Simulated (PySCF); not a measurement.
How do the members of this family differ from one of them?

PySCF, CAM-B3LYP/def2-SVPD, density fitting, gas phase; each molecule at its own PBE0-D3(BJ)/def2-SVP geometry, one conformer. Singlet excitations by full TDDFT with frozen cores, triplets by Tamm–Dancoff TDDFT and ionisation energies by ΔSCF, from the lowest of the holes tried. 

Torsions of the conformers computed, which needn't be the lowest (atom-mapped SMILES):
- `[CH2:1]=[CH:2][SiH2:3][CH2:4][GeH3:5]`: C1–C2–Si3–C4 -3°, C2–Si3–C4–Ge5 -177°
- `[CH3:1][C:2](=[O:3])[NH:4][SiH2:5][CH2:6][GeH3:7]`: C1–C2–N4–Si5 179°, C2–N4–Si5–C6 -178°, N4–Si5–C6–Ge7 54°
- `[O:1]=[CH:2][SiH2:3][CH2:4][GeH3:5]`: O1–C2–Si3–C4 16°, C2–Si3–C4–Ge5 -50°
- `[F:1][B:2]([F:3])[SiH2:4][CH2:5][GeH3:6]`: F1–B2–Si4–C5 30°, B2–Si4–C5–Ge6 -53°
- `[F:1][CH:2]([F:3])[SiH2:4][CH2:5][GeH3:6]`: F1–C2–Si4–C5 -171°, C2–Si4–C5–Ge6 -60°
- `[CH3:1][O:2][C:3](=[O:4])[SiH2:5][CH2:6][GeH3:7]`: C1–O2–C3–O4 -1°, O2–C3–Si5–C6 29°, C3–Si5–C6–Ge7 -56°
- `[CH3:1][B:2]([CH3:3])[SiH2:4][CH2:5][GeH3:6]`: C1–B2–Si4–C5 65°, B2–Si4–C5–Ge6 55°
- `[CH3:1][S:2][SiH2:3][CH2:4][GeH3:5]`: C1–S2–Si3–C4 -178°, S2–Si3–C4–Ge5 -177°
- `[F:1][C:2]([F:3])=[C:4]([F:5])[SiH2:6][CH2:7][GeH3:8]`: C2–C4–Si6–C7 50°, C4–Si6–C7–Ge8 178°
- `[CH3:1][NH:2][SiH2:3][CH2:4][GeH3:5]`: C1–N2–Si3–C4 172°, N2–Si3–C4–Ge5 58°
- `[CH3:1][O:2][CH2:3][SiH2:4][CH2:5][GeH3:6]`: C1–O2–C3–Si4 -175°, O2–C3–Si4–C5 59°, C3–Si4–C5–Ge6 -52°

Reference: `C=C[SiH2][CH2][GeH3]`, with HOMO energy -9.24 eV, LUMO energy 0.69 eV, lowest singlet excitation 6.69 eV, lowest triplet excitation 4.22 eV, mean polarisability 96.1 au, dipole moment 1.17 D and vertical ionisation energy 10.06 eV.

Changes against it:

```csv
molecule,Δ HOMO energy (eV),Δ LUMO energy (eV),Δ lowest singlet excitation (eV),Δ lowest triplet excitation (eV),Δ mean polarisability (au),Δ dipole moment (D),Δ vertical ionisation energy (eV)
FC(F)[SiH2][CH2][GeH3],-0.76,+0.04,+1.13,+3.14,-11.7,+1.25,+0.80
COC(=O)[SiH2][CH2][GeH3],+0.05,-0.23,-1.58,+0.22,+5.4,+0.86,-0.13
CB(C)[SiH2][CH2][GeH3],+0.50,-0.87,-2.09,-0.39,+15.1,-0.36,-0.69
CS[SiH2][CH2][GeH3],+1.10,-0.01,-1.19,+0.94,+10.9,-0.47,-1.13
FC(F)=C(F)[SiH2][CH2][GeH3],+0.34,-0.16,-0.34,-0.08,+0.8,+0.43,-0.30
CN[SiH2][CH2][GeH3],+1.15,+0.21,-0.71,+1.50,-3.7,-0.65,-1.23
COC[SiH2][CH2][GeH3],+0.15,+0.30,+0.49,+2.74,+4.9,+0.43,-0.21
```

Rows whose labels were lost:

| row | Δ HOMO energy (eV) | Δ LUMO energy (eV) | Δ lowest singlet excitation (eV) | Δ lowest triplet excitation (eV) | Δ mean polarisability (au) | Δ dipole moment (D) | Δ vertical ionisation energy (eV) |
| --- | --- | --- | --- | --- | --- | --- | --- |
| P | -0.84 | -0.73 | -0.22 | +0.97 | -11.2 | +0.50 | +0.76 |
| Q | +0.70 | -1.17 | -3.43 | -1.64 | -10.5 | +1.14 | -0.62 |
| R | +0.17 | -0.05 | -1.05 | +0.94 | +8.8 | +2.52 | -0.28 |

**Question.** Which row belongs to which of `CC(=O)N[SiH2][CH2][GeH3]`, `O=C[SiH2][CH2][GeH3]` and `FB(F)[SiH2][CH2][GeH3]`?

**Answer.** P = `FB(F)[SiH2][CH2][GeH3]`, Q = `O=C[SiH2][CH2][GeH3]` and R = `CC(=O)N[SiH2][CH2][GeH3]`. P and Q are told apart most clearly by the lowest singlet excitation (-0.22 against -3.43 eV); P and R are told apart most clearly by the mean polarisability (-11.2 against +8.8 au); Q and R are told apart most clearly by the lowest triplet excitation (-1.64 against +0.94 eV).

**Question.** Which row has the smallest HOMO–LUMO gap and which the largest, and does the HOMO or the LUMO shift more there?

**Answer.** Smallest, counted from the reference: Q, -1.87 eV (HOMO +0.70, LUMO -1.17), the larger shift being that of the LUMO. Largest: `FC(F)[SiH2][CH2][GeH3]`, +0.80 eV (HOMO -0.76, LUMO +0.04), the larger shift being that of the HOMO.

**Question.** Fit a straight line for the change of the vertical ionisation energy against that of the dipole moment over the labelled rows, and test it on P, Q and R.

**Answer.** Over the 7 labelled rows the slope is 0.915 eV/D, the intercept -0.61 eV, r = 0.96 and the standard error 0.22 eV. P: predicted -0.15, computed +0.76 eV; Q: predicted +0.44, computed -0.62 eV; R: predicted +1.70, computed -0.28 eV. The mean miss is 1.3 eV, against 0.5 eV for guessing the labelled rows' mean: the line is of no use for them.

Time and hardware: 11 timed runs behind this (TDDFT CAM-B3LYP/def2-SVPD; inputs of 13 to 19 atoms) took 73 s to 8.7 min of wall time each (median 5.2 min), on one thread of various Arm Neoverse processors. The hosts were shared with other jobs.
